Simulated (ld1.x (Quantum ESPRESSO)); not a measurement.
Np: PAW pseudisation with PBE, fully relativistic reference atom.

```json
{
 "Element": "neptunium (Np)",
 "Generator": "ld1.x (Quantum ESPRESSO) 7.5",
 "Type": "PAW",
 "Functional": "PBE",
 "Relativity": "fully relativistic",
 "Frozen core": "[Rn]",
 "Valence charge": "7",
 "Reference configuration": "5f4 6d1 7s1 7p0 (charge +1)",
 "Partial waves": "7s (bound): rcut 3.00, rcutus 3.95 bohr; 7s channel at 0.4 Ry: rcut 3.00, rcutus 3.95 bohr; 7p (bound, empty): rcut 3.75, rcutus 4.55 bohr; 7p channel at 0.05 Ry: rcut 3.75, rcutus 4.55 bohr; 6d (bound): rcut 2.55, rcutus 3.05 bohr; 6d channel at 0.05 Ry: rcut 2.55, rcutus 3.05 bohr; 5f (bound): rcut 1.55, rcutus 1.90 bohr; 5f channel at 1.05 Ry: rcut 1.55, rcutus 1.90 bohr",
 "Local potential": "all-electron potential smoothed inside 3.60 bohr (lloc = -1)",
 "Core correction": "Bessel-smoothed model core inside 1.50 bohr",
 "Augmentation charge": "BESSEL, radius 1.75 bohr"
}
```

Open shells are filled in proportion to 2j + 1 (rel_dist='average').

All-electron outer shells of the reference configuration (PBE, scalar-relativistic, ld1.x):

| shell | level (eV) | outermost node (bohr) | outermost maximum (bohr) |
| --- | --- | --- | --- |
| 6s | -56.13 | 0.76 | 1.32 |
| 6p | -30.17 | 0.87 | 1.58 |
| 5f | -10.42 | 0.43 | 1.02 |
| 7s | -9.45 | 1.70 | 3.25 |
| 6d | -7.90 | 1.05 | 2.29 |
| 7p | -5.38 | 2.14 | 4.39 |

What the tests gave:

```json
{
  "Configuration tests": "test run stopped at test 1 of 7 (negative rho)"
}
```

The ghost test of this file was not conclusive.

Generation and tests took about 2.4 s on one core of a shared server CPU.
